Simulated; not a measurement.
Computed with an electronic-structure code on PBE0-D4/def2-TZVP structures; ΔE is electronic, products minus reactants. CBS: MP2 limit from def2 TZ/QZ plus the TZ coupled-cluster correction, frozen cores. This one scheme is used for every species. For Ga outer-core shells are correlated without core-valence functions, which leaves a few kJ/mol of doubt a bond. Scalar relativity is left out up to krypton. Each species was taken in one conformer, which may not be the lowest.

Consider the ligand exchange at a Ga–O bond: `C[SiH2][O][GaH2]` + `O[SiH](S)Cl` → `S[SiH](Cl)[O][GaH2]` + `C[SiH2]O`.

| level | ΔE (kJ/mol) |
| --- | --- |
| CCSD/def2-TZVPP | -8.1 |
| HF/CBS(def2) | -8.4 |

**Question.** What does CCSD(T)/CBS give? (Best estimate.)

**Answer.** Computed: -8.6 kJ/mol. The listed levels differ from it by 0.5, 0.2 kJ/mol.

**Question.** What do rigid-rotor, harmonic-oscillator terms from PBE0-D4/def2-TZVP frequencies (298.15 K, 1 bar) make of the CCSD(T)/CBS value? (Estimate.)

**Answer.** The calculation gave: ΔZPE = -0.6 kJ/mol, ΔH = -8.7 kJ/mol, ΔS = 0 J/(mol·K), ΔG = -8.6 kJ/mol. Modes under 50 cm⁻¹ make the entropy rough.

Largest T1 diagnostic among the species: 0.013.

Leaving LDA and LC-ωPBE aside and taking each functional with its dispersion term where it has one, the values, not all of them listed here, spread over 3.4 kJ/mol, from BHLYP-D4 to B97M-V.

CCSD(T)/CBS has its own doubt, a few kJ/mol and more with outer-core shells, so smaller differences from it don't rank the levels.

Wall-clock times of runs on species here (7 to 11 atoms): LC-wPBE/def2-TZVPP single point (4 runs), 3.2 to 3.5 s each; BHLYP-D4/def2-TZVPP single point (4 runs), 3.8 to 6.5 s each; PBE0-D4/def2-TZVP relaxation (4 runs), 23 s to 3 min each; PBE0-D4/def2-TZVP vibrational analysis (4 runs), 1.8 to 2.6 min each. They ran on 2 to 4 threads of Arm Neoverse V1 or Arm Neoverse V2 (where recorded). Some hosts were shared, so the times are rough. The program was a development build.
